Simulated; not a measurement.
`[CH3][SnH2][SiH2][InH][Cl]` + H–F → `[F][InH][Cl]` + `[CH3][SnH2][SiH3]` at 400 K and 1 bar (cleavage of the In–Si bond).

Gas-phase electronic energies from the program, PBE0-D4/def2-TZVP geometries. CCSD(T)/CBS adds triple-zeta CCSD(T) − MP2 to the extrapolated MP2 energy (def2 sets, frozen cores). This one scheme is used for every species. def2 core potentials past Kr. For In, Sn outer-core shells are correlated without core-valence functions, which leaves a few kJ/mol of doubt a bond. One conformer a species, not always the lowest.

| species | CCSD(T)/CBS energy (Eh) | H − E (kJ/mol) | S (J/(mol·K)) |
| --- | --- | --- | --- |
| `[CH3][SnH2][SiH2][InH][Cl]` | -1195.61323 | 245.2 | 529.5 |
| H–F | -100.39570 | 36.5 | 182.2 |
| `[F][InH][Cl]` | -750.05448 | 44.4 | 327.9 |
| `[CH3][SnH2][SiH3]` | -545.95552 | 229.2 | 397.7 |

H − E and S are ideal-gas, rigid-rotor, harmonic terms from PBE0-D4/def2-TZVP, for one conformer and one mirror image of each species. 1 Eh = 2625.50 kJ/mol, R = 8.31446 J/(mol·K).

Q: By hand: ΔE, ΔH, ΔS and ΔG.

A: ΔE = (-750.05448) + (-545.95552) − (-1195.61323) − (-100.39570) = -0.00107 Eh = -2.8 kJ/mol. Δ(H − E) = 44.4 + 229.2 − 245.2 − 36.5 = -8.1, so ΔH = -10.9 kJ/mol. ΔS = 327.9 + 397.7 − 529.5 − 182.2 = 13.9 J/(mol·K). ΔG = -10.9 − 400 × (13.9)/1000 = -16.5 kJ/mol.

Q: By hand: the equilibrium constant, and the temperature at which ΔG would vanish if ΔH and ΔS stayed fixed.

A: log₁₀ K = −ΔG/(RT ln 10) = 2.2. ΔH and −TΔS have one sign here, so there is no such temperature.

TΔS isn't small against ΔH here. A doubt of 5 kJ/mol in ΔE shifts log₁₀ K by 0.7 here. Other conformers and mirror images would add mixing entropy, several J/(mol·K) or more a flexible species. Modes under 60 cm⁻¹, often nearly free rotors, make the harmonic entropy too high. These are equilibria of isolated gas molecules and say nothing of rates. Largest T1 diagnostic: 0.015 (customary marks: 0.02 for closed shells, 0.045 for open ones).

Wall times of runs on species here (2 to 13 atoms): PBE0-D4/def2-TZVP relaxation (4 runs), 0.76 s to 3.6 min each on 2 to 4 threads, plus one NVIDIA H100 GPU for one of the runs; PBE0-D4/def2-TZVP vibrational analysis (4 runs), 1.2 s to 2.5 min each on 2 to 4 threads, plus one NVIDIA H100 GPU for one of the runs. The processor was AMD EPYC 7R13 (where recorded). Some hosts and some GPUs were shared, so the times are rough. The program was a development build.
